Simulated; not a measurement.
Neutral berkelium, configuration [Rn] 5f9 7s2.

Method: scalar-relativistic Kohn-Sham, PBE, spin-unpolarised, spherical densities, point nucleus; hard spherical wall at 8 bohr; computed with a radial shooting solver on a logarithmic mesh with Libxc functionals.

Energy parts (hartree):
part                       energy
total                 -32077.4341
kinetic                38747.7302
electron-nucleus      -82151.1641
Hartree                11846.2218
exchange-correlation    -520.2220

Orbitals (lengths in bohr, moments of r in powers of bohr):
orbital  occ.  eigenvalue (hartree)       <r^4>
1s          2             -4864.566   1.460e-07
2s          2             -928.3898  0.00001947
2p          6             -754.7709  0.00001887
3s          2             -238.2952   0.0006856
3p          6             -190.7514   0.0008570
3d         10             -153.1347   0.0006667
4s          2             -62.53134     0.01348
4p          6             -47.05354     0.01932
4d         10             -32.73792     0.02388
4f         14             -17.98676     0.02527
5s          2             -14.15427      0.2270
5p          6              -9.25346      0.3824
5d         10              -4.44062      0.7541
5f          9              -0.11141       10.59
6s          2              -1.98082       5.634
6p          6              -0.85216       16.06
6d          0              -0.00965       243.7
6f          0               0.25187       889.3
7s          2              -0.12570       327.7
7p          0               0.02008       616.8

The highest occupied level is 5f at -3.032 eV. Summed over all electrons, <r^2> = 87.25 bohr^2, which gives a Langevin (diamagnetic) susceptibility term of -69.1 x 10^-6 cm^3/mol. The pressure on the wall is 0.505 GPa.

The calculation behind this took 0.28 s (wall time) on one thread (processor not recorded).
